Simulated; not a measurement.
Calculated with an electronic-structure code (gas phase, PBE0-D4/def2-TZVP geometries, no zero-point term in ΔE). CCSD(T)/CBS adds triple-zeta CCSD(T) − MP2 to the extrapolated MP2 energy (def2 sets, frozen cores). This one scheme is used for every species. Functionals use def2-TZVPP. Each species was taken in one conformer, which may not be the lowest.

Reaction (formal hydrolysis of the Si–Si bond): `C=C[SiH]([SiH3])Cl` + H₂O → `C=C[SiH](O)Cl` + SiH₄

`C=C[SiH]([SiH3])Cl`:

```xyz
12

C     2.046   -1.033    0.636
C     0.721   -0.941    0.718
Si   -0.168    0.669    0.494
Si   -1.640    0.627   -1.325
Cl   -1.307    1.077    2.175
H     2.670   -0.159    0.470
H     2.567   -1.981    0.733
H     0.141   -1.846    0.891
H     0.846    1.748    0.361
H    -2.386    1.910   -1.411
H    -0.883    0.417   -2.589
H    -2.607   -0.490   -1.152
```

H₂O:

```xyz
3

O    -0.193    0.200    0.272
H     0.651   -0.248    0.365
H    -0.458    0.048   -0.637
```

`C=C[SiH](O)Cl`:

Z-matrix (Å, degrees):
```
Si
C 1 1.848
Cl 1 2.063 2 107.2
O 1 1.635 2 112.0 3 -121.5
H 1 1.476 2 113.6 3 118.4
C 2 1.331 1 122.2 3 132.8
H 2 1.088 1 119.0 3 -47.4
H 4 0.959 1 117.9 2 67.5
H 6 1.086 2 122.2 1 179.9
H 6 1.086 2 121.6 1 0.1
```

SiH₄:

Cartesian coordinates in Å:
```
Si 0.000 0.000 0.000
H -1.188 -0.785 0.419
H 1.206 -0.864 0.051
H 0.179 1.155 0.916
H -0.197 0.494 -1.386
```

CCSD(T)/CBS gives -25.0 kcal/mol.

(1) Another level gave -25.8 kcal/mol. Which?
A. LDA (SPW92)/def2-TZVPP
B. ωB97M-V/def2-TZVPP
C. revPBE/def2-TZVPP
D. r2SCAN/def2-TZVPP

Largest T1 diagnostic among the species: 0.012.

Results:

(1) D. r2SCAN -25.8, LDA (SPW92) -23.0, ωB97M-V -27.3, revPBE -21.1 kcal/mol.

Leaving LDA and LC-ωPBE aside and taking each functional with its dispersion term where it has one, the values, not all of them listed here, spread over 7.1 kcal/mol, from CAM-B3LYP-D4 to revPBE-D4. LDA lies −1.4 kcal/mol from PBE without D4. In def2-TZVPP, CCSD(T) changes the Hartree–Fock value by +5.6 kcal/mol (the triples alone add +0.7 kcal/mol) and MP2 changes it by +4.6 kcal/mol. At CCSD(T), def2-SVP lies −1.2 kcal/mol from the extrapolated value and def2-TZVPP −1.1 kcal/mol.

CCSD(T)/CBS has its own doubt, a few kJ/mol and more with outer-core shells, so smaller differences from it don't rank the levels.

Wall-clock times of runs on species here (3 to 12 atoms): PBE-D4/def2-TZVPP single point (4 runs), 0.25 to 2.2 s each; PBE0-D4/def2-TZVPP single point (4 runs), 0.2 to 2.8 s each; CAM-B3LYP-D4/def2-TZVPP single point (4 runs), 0.25 to 4.2 s each; B97M-V/def2-TZVPP single point (4 runs), 0.55 to 6.5 s each; PBE0-D4/def2-TZVP relaxation (4 runs), 0.8 to 27 s each; PBE0-D4/def2-TZVP vibrational analysis (4 runs), 0.8 s to 2.4 min each. They ran on 2 to 4 threads of Intel Xeon Platinum 8581C (where recorded). Some hosts were shared with other jobs. The program was a development build.
